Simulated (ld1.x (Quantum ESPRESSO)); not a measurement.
# Building the ultrasoft potential for Fe (Z = 26) (revPBE, scalar-relativistic).

Input for ld1.x (Quantum ESPRESSO) 7.5:

```
&input
   title='Fe', zed=26., rel=1, dft='REVPBE', iswitch=3,
   config='[Ar] 3d6 4s2 4p0 4f-2',
   nld=4, rlderiv=2.70, eminld=-3.0, emaxld=5.0, deld=0.02
 /
 &inputp
   pseudotype=3, tm=.true., lloc=-1, rcloc=1.85,
   nlcc=.false.,
   file_pseudopw='Fe.UPF', file_wfcaegen='ae.wfc', file_wfcncgen='nc.wfc', file_beta='beta', file_chi='chi', file_wfcusgen='us.wfc'
 /
7
4S  1  0   2.00   0.00  1.80  2.30  0.0
4S  1  0   0.00   3.15  1.80  2.30  0.0
4P  2  1   0.00   0.00  1.90  2.50  0.0
4P  2  1   0.00   1.30  1.90  2.50  0.0
3D  3  2   6.00   0.00  0.80  1.05  0.0
3D  3  2   0.00   0.35  0.80  1.05  0.0
4F  4  3  -2.00   0.30  1.65  2.25  0.0
 &test
   configts(1)='3d6 4s2 4p0'
 /
```

Command:

```bash
ld1.x < Fe.in > Fe.out
```

The program printed (shortened: banner, matrices, multipoles, cross overlaps and the repeated all-electron block are left out):

```
Program LD1 v.7.5

     !!!!!!!!!!!!!!!!!!! WARNING !!!!!!!!!!!!!!!!!!!!!!!
     Message from routine ld1_readin:
     US requires at least two energies per channel 4F
     !!!!!!!!!!!!!!!!!!!!!!!!!!!!!!!!!!!!!!!!!!!!!!!!!!!
     --------------------------- All-electron run ----------------------------

     Fe
     scalar relativistic calculation

     atomic number is 26.00
     dft =REVPBE   lsd =0 sic =0 latt =0  beta=0.20 tr2=1.0E-14
     Exchange-correlation= REVPBE
                           (   1   4   4   4   0   0   0)
     mesh =1191 r(mesh) = 101.18024 a.u. xmin = -7.00 dx = 0.01250
     1 Ry =  13.60569312 eV, c = 137.03599908

     n l     nl                  e(Ry)          e(Ha)          e(eV)
     1 0     1S 1( 2.00)      -514.4579      -257.2290     -6999.5569
     2 0     2S 1( 2.00)       -60.2571       -30.1285      -819.8390
     2 1     2P 1( 6.00)       -51.3301       -25.6650      -698.3813
     3 0     3S 1( 2.00)        -6.9140        -3.4570       -94.0693
     3 1     3P 1( 6.00)        -4.4129        -2.2064       -60.0401
     3 2     3D 1( 6.00)        -0.5474        -0.2737        -7.4482
     4 0     4S 1( 2.00)        -0.3844        -0.1922        -5.2295
     4 1     4P 1( 0.00)        -0.0955        -0.0477        -1.2991

     final scf error:  1.9E-15 reached in  29 iterations

     Etot =   -2545.181461 Ry,   -1272.590731 Ha,  -34628.957906 eV

     Ekin =    2575.630291 Ry,    1287.815145 Ha,   35043.235332 eV
     Encl =   -6085.665323 Ry,   -3042.832662 Ha,  -82799.694837 eV
     Eh   =    1076.230056 Ry,     538.115028 Ha,   14642.855878 eV
     Exc  =    -111.376485 Ry,     -55.688243 Ha,   -1515.354279 eV

     normalization and overlap integrals

     s(1S/1S) =  1.000000  <r> =   0.0584  <r2> =    0.0046  r(max) =   0.0385
     s(2S/2S) =  1.000000  <r> =   0.2668  <r2> =    0.0841  r(max) =   0.2213
     s(2P/2P) =  1.000000  <r> =   0.2355  <r2> =    0.0682  r(max) =   0.1790
     s(3S/3S) =  1.000000  <r> =   0.8104  <r2> =    0.7583  r(max) =   0.6990
     s(3P/3P) =  1.000000  <r> =   0.8575  <r2> =    0.8679  r(max) =   0.7167
     s(3D/3D) =  1.000000  <r> =   1.1404  <r2> =    1.7634  r(max) =   0.7167
     s(4S/4S) =  1.000000  <r> =   2.9960  <r2> =   10.4777  r(max) =   2.4095
     s(4P/4P) =  1.000000  <r> =   4.5720  <r2> =   25.3894  r(max) =   3.3348

     ------------------------ End of All-electron run ------------------------

     --------------------- Generating US pseudopotential ---------------------

      Generating local potential from pseudized AE potential:
      Matching radius rcloc =   1.8500

      Local pseudo, rcloc= 1.853 Estimated cut-off energy=     7.18 Ry

      Wfc   4S  rcut= 1.807  Using Troullier-Martins method
      Wfc-us  4S rcutus= 2.321  Estimated cut-off energy=     8.14 Ry

      Wfc   4S  rcut= 1.807  Using Troullier-Martins method
      Wfc-us  4S rcutus= 2.321  Estimated cut-off energy=    16.24 Ry

      Wfc   4P  rcut= 1.900  Using Troullier-Martins method
      Wfc-us  4P rcutus= 2.502  Estimated cut-off energy=    11.46 Ry

      Wfc   4P  rcut= 1.900  Using Troullier-Martins method
      Wfc-us  4P rcutus= 2.502  Estimated cut-off energy=    13.90 Ry

      Wfc   3D  rcut= 0.792  Using Troullier-Martins method
      Wfc-us  3D rcutus= 1.043  Estimated cut-off energy=   104.41 Ry

      Wfc   3D  rcut= 0.792  Using Troullier-Martins method
      Wfc-us  3D rcutus= 1.043  Estimated cut-off energy=   107.96 Ry

      Wfc   4F  rcut= 1.635  Using Troullier-Martins method
      Wfc-us  4F rcutus= 2.263  Estimated cut-off energy=    27.12 Ry

     ------------------- End of pseudopotential generation -------------------

     Computing logarithmic derivative in   2.71332
     Computing logarithmic derivative in   2.71332
     Computing the partial wave expansion
     R is outside the sphere for l=    0 j= 0.00
     R is outside the sphere for l=    0 j= 0.00
     R is outside the sphere for l=    1 j= 0.00
     R is outside the sphere for l=    1 j= 0.00
     R is outside the sphere for l=    2 j= 0.00
     R is outside the sphere for l=    2 j= 0.00
     R is outside the sphere for l=    3 j= 0.00

     ---------------------- Testing the pseudopotential ----------------------

     Fe
     scalar relativistic calculation

     atomic number is 26.00   valence charge is  8.00
     dft =REVPBE   lsd =0 sic =0 latt =0  beta=0.20 tr2=1.0E-14
     mesh =1191 r(mesh) = 101.18024 xmin = -7.00 dx = 0.01250

     n l     nl             e AE (Ry)        e PS (Ry)    De AE-PS (Ry)
     3 2     3D   1( 6.00)       -0.54743       -0.54743        0.00000
     1 0     4S   1( 2.00)       -0.38436       -0.38436        0.00000
     2 1     4P   1( 0.00)       -0.09548       -0.09548       -0.00000

     eps = 1.9E-15  iter =  8

     Etot =   -2545.181461 Ry,   -1272.590731 Ha,  -34628.957906 eV
     Etotps =   -41.808708 Ry,     -20.904354 Ha,    -568.836452 eV

     Ekin =      50.260191 Ry,      25.130096 Ha,     683.824741 eV
     Encl =    -102.553071 Ry,     -51.276535 Ha,   -1395.305606 eV
     Ehrt =      40.114622 Ry,      20.057311 Ha,     545.787237 eV
     Ecxc =      -8.135271 Ry,      -4.067635 Ha,    -110.686001 eV
     Epseu=     -21.495180 Ry,     -10.747590 Ha,    -292.456823 eV

     ---------------------- End of pseudopotential test ----------------------
```

Generation and configuration tests took about 1.7 s on one core of a shared server CPU.

Transferability test of the new file with ld1.x, input:

```
&input
   title='Fe', zed=26., rel=1, dft='REVPBE', iswitch=2,
   config='[Ar] 3d6 4s2 4p0 4f-2'
 /
 &test
   file_pseudo='Fe.UPF', nconf=8,
   configts(1)='3d6 4s2 4p0',
   configts(2)='3d6 4s1 4p0',
   configts(3)='3d6 4s0 4p0',
   configts(4)='3d5 4s0 4p0',
   configts(5)='3d5 4s2 4p0',
   configts(6)='3d6.5 4s1.5 4p0',
   configts(7)='3d4 4s0 4p0',
   configts(8)='3d5 4s2 4p1'
 /
```

```bash
ld1.x < Fe.test.in > Fe.test.out
```

Pseudopotential blocks of its output, shortened (energy terms left out; the distinct warnings before each block abridged to one line each):

```
     ---------------------- Testing the pseudopotential ----------------------

     n l     nl             e AE (Ry)        e PS (Ry)    De AE-PS (Ry)
     3 2     3D   1( 6.00)       -0.54743       -0.54743        0.00000
     1 0     4S   1( 2.00)       -0.38436       -0.38436        0.00000
     2 1     4P   1( 0.00)       -0.09548       -0.09548       -0.00000

     eps = 1.7E-15  iter =  8

     Etot =   -2545.181461 Ry,   -1272.590731 Ha,  -34628.957906 eV
     Etotps =   -41.808708 Ry,     -20.904354 Ha,    -568.836452 eV

     ---------------------- End of pseudopotential test ----------------------

          ---------------------- Testing the pseudopotential ----------------------

     n l     nl             e AE (Ry)        e PS (Ry)    De AE-PS (Ry)
     3 2     3D   1( 6.00)       -1.16640       -1.16227       -0.00413
     1 0     4S   1( 1.00)       -0.89659       -0.89559       -0.00100
     2 1     4P   1( 0.00)       -0.53299       -0.53243       -0.00056

     eps = 7.5E-15  iter = 24

     Etot =   -2544.546641 Ry,   -1272.273320 Ha,  -34620.320733 eV
     Etotps =   -41.174007 Ry,     -20.587003 Ha,    -560.200901 eV
     dEtot_ae =       0.634821 Ry
     dEtot_ps =       0.634701 Ry,   Delta E=       0.000119 Ry

     ---------------------- End of pseudopotential test ----------------------

          ---------------------- Testing the pseudopotential ----------------------

     n l     nl             e AE (Ry)        e PS (Ry)    De AE-PS (Ry)
     3 2     3D   1( 6.00)       -1.88161       -1.86533       -0.01627  !
     1 0     4S   1( 0.00)       -1.47426       -1.46110       -0.01316  !
     2 1     4P   1( 0.00)       -1.04780       -1.03770       -0.01009  !

     eps = 7.2E-16  iter =  9

     Etot =   -2543.367621 Ry,   -1271.683810 Ha,  -34604.279345 eV
     Etotps =   -40.000435 Ry,     -20.000217 Ha,    -544.233641 eV
     dEtot_ae =       1.813841 Ry
     dEtot_ps =       1.808273 Ry,   Delta E=       0.005567 Ry

     ---------------------- End of pseudopotential test ----------------------

          ---------------------- Testing the pseudopotential ----------------------

     n l     nl             e AE (Ry)        e PS (Ry)    De AE-PS (Ry)
     3 2     3D   1( 5.00)       -3.16865       -3.17674        0.00809  !
     1 0     4S   1( 0.00)       -2.29281       -2.25984       -0.03297  !
     2 1     4P   1( 0.00)       -1.77332       -1.74417       -0.02915  !

     eps = 3.5E-16  iter =  8

     Etot =   -2540.860362 Ry,   -1270.430181 Ha,  -34570.166356 eV
     Etotps =   -37.500152 Ry,     -18.750076 Ha,    -510.215564 eV
     dEtot_ae =       4.321099 Ry
     dEtot_ps =       4.308556 Ry,   Delta E=       0.012543 Ry

     ---------------------- End of pseudopotential test ----------------------

          ---------------------- Testing the pseudopotential ----------------------

     n l     nl             e AE (Ry)        e PS (Ry)    De AE-PS (Ry)
     3 2     3D   1( 5.00)       -1.57789       -1.60407        0.02618  !
     1 0     4S   1( 2.00)       -1.02689       -1.02399       -0.00290
     2 1     4P   1( 0.00)       -0.62015       -0.61773       -0.00242

     eps = 8.3E-15  iter = 34

     Etot =   -2544.141732 Ry,   -1272.070866 Ha,  -34614.811669 eV
     Etotps =   -40.758198 Ry,     -20.379099 Ha,    -554.543528 eV
     dEtot_ae =       1.039729 Ry
     dEtot_ps =       1.050511 Ry,   Delta E=      -0.010781 Ry

     ---------------------- End of pseudopotential test ----------------------

          ---------------------- Testing the pseudopotential ----------------------

     n l     nl             e AE (Ry)        e PS (Ry)    De AE-PS (Ry)
     3 2     3D   1( 6.50)       -0.39822       -0.39330       -0.00492
     1 0     4S   1( 1.50)       -0.34288       -0.34454        0.00166
     2 1     4P   1( 0.00)       -0.07733       -0.07792        0.00059

     eps = 7.2E-16  iter = 28

     Etot =   -2545.235237 Ry,   -1272.617619 Ha,  -34629.689563 eV
     Etotps =   -41.860601 Ry,     -20.930301 Ha,    -569.542494 eV
     dEtot_ae =      -0.053776 Ry
     dEtot_ps =      -0.051893 Ry,   Delta E=      -0.001883 Ry

     ---------------------- End of pseudopotential test ----------------------

          Warning: n=3, l=2 expected 0 nodes, found 1
     ---------------------- Testing the pseudopotential ----------------------

     n l     nl             e AE (Ry)        e PS (Ry)    De AE-PS (Ry)
     3 2     3D   1( 4.00)       -4.65123       -4.71997        0.06874  !
     1 0     4S   1( 0.00)       -3.21409       -3.16270       -0.05139  !
     2 1     4P   1( 0.00)       -2.61046       -2.55543       -0.05503  !

     eps = 3.5E-15  iter = 10

     Etot =   -2536.965523 Ry,   -1268.482762 Ha,  -34517.174372 eV
     Etotps =   -33.569661 Ry,     -16.784830 Ha,    -456.738501 eV
     dEtot_ae =       8.215938 Ry
     dEtot_ps =       8.239047 Ry,   Delta E=      -0.023109 Ry

     ---------------------- End of pseudopotential test ----------------------

          ---------------------- Testing the pseudopotential ----------------------

     n l     nl             e AE (Ry)        e PS (Ry)    De AE-PS (Ry)
     3 2     3D   1( 5.00)       -1.03291       -1.06213        0.02922  !
     1 0     4S   1( 2.00)       -0.54669       -0.54492       -0.00176
     2 1     4P   1( 1.00)       -0.19050       -0.18967       -0.00082

     eps = 7.1E-15  iter = 31

     Etot =   -2544.539700 Ry,   -1272.269850 Ha,  -34620.226304 eV
     Etotps =   -41.154625 Ry,     -20.577312 Ha,    -559.937197 eV
     dEtot_ae =       0.641761 Ry
     dEtot_ps =       0.654083 Ry,   Delta E=      -0.012322 Ry

     ---------------------- End of pseudopotential test ----------------------
```
